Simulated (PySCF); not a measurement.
Trends in electronic spectra. Level of theory: TDDFT CAM-B3LYP/def2-SVPD, vertical, gas phase, core orbitals frozen in the response (PySCF). Geometries: PBE0-D3(BJ)/def2-SVP; one conformer of each isolated species. Triplets are in the Tamm–Dancoff approximation. Relativistic effects are left out although some hold elements past zinc.

Question: Rank by computed lowest singlet excitation energy, lowest first.
A. `C[CH](C)[GaH2]`
B. `[NH3+][BH2-]O[SiH3]`
C. `C(CC)B(P)C`
D. `C[O][GeH2][SiH3]`
E. `CC[CH2][GaH2]`
F. `B[C@@H]1C[CH2][AlH2-][N+]1(C)C`
G. `S=C=NB(N=C=S)N=C=S`
H. `[F][V]([F])([F])=[Se]`

Answer: H (1.92 eV), G (3.63 eV), A (4.44 eV), E (4.73 eV), F (4.88 eV), C (5.18 eV), B (5.88 eV), D (6.42 eV).

```csv
SMILES,S1 (eV),T1 (eV),gap (eV),LUMO (eV),HOMO (eV),α (au),S1 mainly
[F][V]([F])([F])=[Se],1.92,1.39,6.60,-3.20,-9.79,60.2,H-1/H→L/L+1 (≥95%)
S=C=NB(N=C=S)N=C=S,3.63,3.49,6.72,-2.20,-8.92,165.3,H→L (90%)
[H][Ga]([H])[CH](C)C,4.44,4.11,7.94,-0.56,-8.51,69.0,H→L (98%)
[H][Ga]([H])[CH2]CC,4.73,4.39,8.31,-0.57,-8.88,69.2,H→L (98%)
B[C@@H]1C[CH2][AlH2-][N+]1(C)C,4.88,4.70,7.28,-0.87,-8.16,108.3,H→L (98%)
CCCB(C)P,5.18,4.22,8.56,0.25,-8.31,92.7,H→L (86%)
[NH3+][BH2-]O[SiH3],5.88,5.79,8.69,0.39,-8.30,60.1,H→L (96%)
C[O][GeH2][SiH3],6.42,6.06,9.89,0.71,-9.18,80.0,H→L (84%)
```

H and L stand for HOMO and LUMO. A slash joins orbitals within 0.01 eV of each other, whose weights are summed (≥ marks a lower bound).

Cost: 8 timed runs behind this (TDDFT CAM-B3LYP/def2-SVPD; inputs of 5 to 23 atoms) took 27 s to 4.5 min of wall time each (median 63 s), on one thread of various AMD EPYC and Arm Neoverse processors (where recorded). Some hosts were shared with other jobs.
